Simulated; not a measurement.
`O[SiH](Cl)CCl` + H₂O → `O[SiH](O)CCl` + HCl  (formal hydrolysis of the Si–Cl bond)

Gas-phase electronic energies from the program, PBE0-D4/def2-TZVP geometries. CCSD(T)/CBS adds triple-zeta CCSD(T) − MP2 to the extrapolated MP2 energy (def2 sets, frozen cores). This one scheme is used for every species. DFT in def2-TZVPP. Each species was taken in one conformer, which may not be the lowest.

`O[SiH](Cl)CCl`:

Cartesian coordinates in Å:
```
O 1.550 -0.065 1.008
Si -0.065 0.053 0.836
Cl -1.021 -1.668 1.410
C -0.515 0.370 -0.958
Cl 0.335 -0.824 -1.982
H 2.006 -0.648 0.396
H -0.515 1.150 1.713
H -0.192 1.362 -1.277
H -1.583 0.269 -1.146
```

H₂O:

Z-matrix (Å, degrees):
```
O
H 1 0.960
H 1 0.960 2 105.1
```

`O[SiH](O)CCl`:

```xyz
10

O    -1.285   -0.687   -0.992
Si   -0.195   -0.637    0.231
O     0.949   -1.764   -0.072
C     0.544    1.089    0.307
Cl   -0.815    2.247    0.479
H    -1.868    0.070   -1.076
H    -0.780   -0.960    1.551
H     1.160   -1.948   -0.989
H     1.087    1.359   -0.601
H     1.204    1.232    1.163
```

HCl:

```xyz
2

Cl    0.616    0.161   -0.054
H    -0.616   -0.161    0.054
```

CCSD(T)/CBS gives +0.4 kJ/mol.

Another level gave -1.5 kJ/mol. Which?
A. PBE-D4/def2-TZVPP
B. CCSD/def2-TZVPP
C. HF/def2-TZVPP
D. r2SCAN/def2-TZVPP

D. r2SCAN -1.5, PBE-D4 5.8, CCSD/def2-TZVPP -6.9, HF/def2-TZVPP -11.7 kJ/mol.

Largest T1 diagnostic among the species: 0.011.

In def2-TZVPP, CCSD(T) changes the Hartree–Fock value by +6.6 kJ/mol (the triples alone add +1.8 kJ/mol) and MP2 changes it by +11.5 kJ/mol. The D4 term adds +4.5 kJ/mol with B3LYP and +2.4 kJ/mol with PBE0; it sums over pairs of atoms, weighted by their polarisabilities, and B3LYP, whose exchange is more repulsive, gets the larger term.

B3LYP here is the variant with VWN-RPA as its local correlation; programs differ in this.

CCSD(T)/CBS has its own doubt, a few kJ/mol and more with outer-core shells, so smaller differences from it don't rank the levels.

Wall-clock times of runs on species here (2 to 10 atoms): PBE-D4/def2-TZVPP single point (4 runs), 0.25 to 3.9 s each on 2 to 4 threads; PBE0-D4/def2-TZVP vibrational analysis (2 runs), 0.8 to 1.5 s each on 2 threads; PBE0-D4/def2-TZVPP single point (4 runs), 0.2 to 6 s each on 2 to 4 threads; PBE0-D4/def2-TZVP relaxation (4 runs), 0.65 to 55 s each on 2 to 4 threads; CCSD(T)/def2-TZVPP single point (4 runs), 0.25 s to 3.4 min each on 2 to 4 threads. They ran on AMD EPYC 7R13 or Arm Neoverse N1 (where recorded). Some hosts were shared, and the program was a development build.
